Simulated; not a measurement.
Q: Ra25+, 63 electrons, occupied as [Kr] 4d10 4f14 5s2 5p1. Method: scalar-relativistic Kohn-Sham, PBE, spin-polarised, spherical densities, finite nucleus; open shells are filled with parallel spins first (spin-orbit coupling, left out, can overturn this in heavy ions); Fermi nuclear charge, rms radius 5.7211 fm; computed with a radial shooting solver on a logarithmic mesh with Libxc functionals. Some entries of the table are withheld. Estimate them.

orbital,occ.,eigenvalue (hartree),<1/r> (bohr^-1)
1s up,1,-3850.508,113.5
1s down,1,-3850.498,113.5
2s up,1,-727.0944,26.73
2s down,1,-727.0889,26.73
2p up,3,-616.7601,22.84
2p down,3,-616.7514,22.84
3s up,1,-197.6522,9.895
3s down,1,-197.6455,9.895
3p up,3,-166.6163,8.786
3p down,3,-166.6089,8.786
3d up,5,-137.8279,8.195
3d down,5,-137.8205,8.195
4s up,1,-65.34339,4.322
4s down,1,-65.33010,4.323
4p up,3,-55.10190,3.852
4p down,3,-55.08690,3.853
4d up,5,-44.16599,3.495
4d down,5,-44.14820,3.497
4f up,7,-32.36735,3.171
4f down,7,-32.34749,3.173
5s up,1,-29.45579,2.087
5s down,1,-29.36525,2.089
5p up,1,-25.85282,(1)
5p down,0,-25.75873,(2)
5d up,0,(3),1.696
5d down,0,(4),1.695
6s up,0,(5),1.240
6s down,0,(6),1.241

A: 
(1) 5p up <1/r> (bohr^-1): 1.885
(2) 5p down <1/r> (bohr^-1): 1.886
(3) 5d up eigenvalue (hartree): -21.72403
(4) 5d down eigenvalue (hartree): -21.63266
(5) 6s up eigenvalue (hartree): -17.02795
(6) 6s down eigenvalue (hartree): -16.96329

Time and hardware: the calculation behind this took 0.27 s on one thread (processor not recorded).
